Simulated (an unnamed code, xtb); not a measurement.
## CHBNaS: 3 structures ranked

3 gas-phase structures of CHBNaS, found in a search over its isomers (lower ones may exist). Each was relaxed with GFN2-xTB:

A. a doublet given by its coordinates
B. `[Na][B]1[CH]S1`, a doublet
C. a doublet given by its coordinates

A (Å):

| atom | x (Å) | y (Å) | z (Å) |
| --- | --- | --- | --- |
| C | 1.1748 | 0.3742 | 0.0529 |
| B | -0.0757 | 0.9866 | 0.1629 |
| Na | 0.1877 | -1.7002 | 0.1854 |
| S | -1.6886 | 1.4181 | 0.3104 |
| H | 2.1827 | 0.7279 | -0.0554 |

Close contacts (Å): C1–B2 1.40, C1–Na3 2.30, B2–Na3 2.70, B2–S4 1.68, C1–H5 1.07.

C (Å):

```tsv
atom	x (Å)	y (Å)	z (Å)
C	-1.9211	-1.1831	-3.0020
B	-2.4226	-0.6531	-1.8087
Na	-0.3633	-2.5481	-1.9927
S	-2.8156	-0.1937	-0.2480
H	-2.1625	-1.0359	-4.0379
```

Close contacts (Å): C1–B2 1.40, C1–Na3 2.30, B2–Na3 2.80, B2–S4 1.67, C1–H5 1.07.

Q: Make a reasoned guess at their ranking by r2SCAN-D4/def2-SVP single-point energy.

A: Calculated order at r2SCAN-D4/def2-SVP: A (0.0), C (0.7), B (38.8) kcal/mol. Less than 1 kcal/mol parts A and C, so the order within that pair means little.

Energies above the lowest of each column, in kcal/mol:

```tsv
structure	GFN2-xTB	HF/STO-3G	r2SCAN-D4/def2-SVP
A	0.0	0.1	0.0
C	0.0	0.0	0.7
B	15.9	39.7	38.8
```

Every level run on A puts it lowest or level with the lowest. Some further structures that were screened fall inside this span and aren't listed. No reliable frequencies are at hand for these structures. Open shells are spin-unrestricted, some with notable spin contamination.

Programs: unnamed code, xtb 6.7.1.

Wall-clock times with 5 atoms in the input: unnamed code (11 runs), 0.23 to 61 s each. They ran on one thread of Arm Neoverse V1. The times give a sense of scale. The hosts were shared with other jobs. The unnamed code was a development build.
